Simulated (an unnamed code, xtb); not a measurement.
**Isomers of CH6OSiSn in order of energy**

3 gas-phase structures of CH6OSiSn, found in a search over its isomers (lower ones may exist). Each was relaxed with GFN2-xTB:

A. `C[Si](=O)[SnH3]`, a singlet
B. a singlet given by its coordinates
C. a singlet given by its coordinates

C (Å):

```xyz
10

C     1.1212   -0.0665   -0.9256
O    -0.2508   -0.3167    1.3692
Si    0.6299   -1.3279    0.3882
Sn    0.3663    1.8735    0.0072
H    -0.2888   -2.3869   -0.0407
H     2.1938   -0.0873   -1.1077
H     1.8673    2.0743    1.0217
H    -0.5772   -0.6454    2.2031
H     0.6362   -0.2899   -1.8768
H     1.7145   -1.9004    1.1812
```

Close contacts (Å): C1–Si3 1.89, C1–Sn4 2.28, O2–Si3 1.66, O2–Sn4 2.65, Si3–Sn4 3.23, C1–H6 1.09, C1–H9 1.09, O2–H8 0.95, Si3–H5 1.47, Si3–H10 1.46, Sn4–H7 1.82.

B (Å):

```csv
atom,x (Å),y (Å),z (Å)
C,-0.5245,0.2907,-0.9694
O,-0.1054,-2.6844,-1.2527
Si,-0.6092,-1.3757,-1.8445
Sn,-1.8934,-3.5899,0.2831
H,-0.6971,0.1430,0.0944
H,0.4496,0.7597,-1.0876
H,-1.2744,0.9847,-1.3407
H,-1.1435,-1.3432,-3.1962
H,-1.7607,-2.0949,1.3385
H,-3.0673,-2.5865,-0.7516
```

Close contacts (Å): C1–Si3 1.88, O2–Si3 1.52, O2–Sn4 2.52, C1–H5 1.09, C1–H6 1.09, C1–H7 1.09, Si3–H8 1.45, Sn4–H9 1.83, Sn4–H10 1.86.

**Question.** Estimate their order in r2SCAN-D4/def2-SVP energy at these geometries, lowest first.

**Answer.** Calculated order at r2SCAN-D4/def2-SVP: C (0.0), B (99.2), A (103.9) kJ/mol.

Energies above the lowest of each column, in kJ/mol:

| structure | GFN2-xTB | HF/STO-3G | r2SCAN-D4/def2-SVP |
| --- | --- | --- | --- |
| C | 68.6 | 0.0 | 0.0 |
| B | 0.0 | 286.5 | 99.2 |
| A | 100.0 | 40.4 | 103.9 |

r2SCAN-D4/def2-SVP puts C lowest; GFN2-xTB picks B. Some further structures that were screened fall inside this span and aren't listed. No reliable frequencies are at hand for these structures. Atoms past krypton carry core potentials in the def2 sets, without spin–orbit terms.

Programs: unnamed code, xtb 6.7.1.

Wall-clock times with 10 atoms in the input: unnamed code (10 runs), 0.4 to 61 s each. They ran on 2 threads of Arm Neoverse V2. The times give a sense of scale. The hosts were shared with other jobs. The unnamed code was a development build.
